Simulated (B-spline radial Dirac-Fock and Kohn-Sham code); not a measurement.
**Elastic and transport cross sections of neptunium for electrons**

These are calculated numbers from a radial finite-basis atomic code; the model is relativistic (Dirac) partial waves in the static field of the Dirac-Fock atom with Furness-McCarthy exchange, without polarisation or absorption potentials. σ_tr1 and σ_tr2 weight the cross section with 1 − P₁ and 1 − P₂ of cos θ; "backward" is the share scattered beyond 90°.

| energy (eV) | σ (a₀²) | σ_tr1 (a₀²) | σ_tr2 (a₀²) | σ/σ_tr1 | backward (%) |
| --- | --- | --- | --- | --- | --- |
| 639 | 18.5 | 3.73 | 4.69 | 4.96 | 9.0 |
| 648 | 18.4 | 3.70 | 4.62 | 4.97 | 8.9 |
| 906 | 15.9 | 3.00 | 3.30 | 5.29 | 7.9 |
| 1000 | 15.1 | 2.79 | 2.97 | 5.43 | 7.6 |
| 1040 | 14.9 | 2.71 | 2.85 | 5.49 | 7.5 |
| 1100 | 14.5 | 2.59 | 2.68 | 5.59 | 7.4 |
| 1250 | 13.6 | 2.33 | 2.34 | 5.85 | 7.0 |
| 1450 | 12.7 | 2.04 | 2.00 | 6.21 | 6.7 |
| 1500 | 12.4 | 1.97 | 1.93 | 6.31 | 6.6 |
| 1550 | 12.2 | 1.91 | 1.87 | 6.41 | 6.5 |
| 1800 | 11.4 | 1.65 | 1.61 | 6.90 | 6.1 |
| 1940 | 11.0 | 1.53 | 1.50 | 7.17 | 5.9 |
| 2000 | 10.8 | 1.48 | 1.45 | 7.30 | 5.8 |
| 2060 | 10.6 | 1.43 | 1.41 | 7.42 | 5.8 |
| 2180 | 10.3 | 1.35 | 1.34 | 7.66 | 5.6 |
| 2900 | 8.94 | 0.981 | 1.03 | 9.12 | 4.6 |
| 2910 | 8.93 | 0.977 | 1.02 | 9.14 | 4.6 |
| 3000 | ? | ? | ? | ? | ? |
| 3370 | 8.27 | 0.822 | 0.896 | 10.1 | 4.0 |

Problem. Fill in the row for 3 keV.

Solution. σ = 8.79 a₀², σ_tr1 = 0.943 a₀², σ_tr2 = 0.996 a₀², σ/σ_tr1 = 9.32, backward 4.4 %. The ratio σ/σ_tr1 is roughly the number of elastic collisions that randomise the direction.
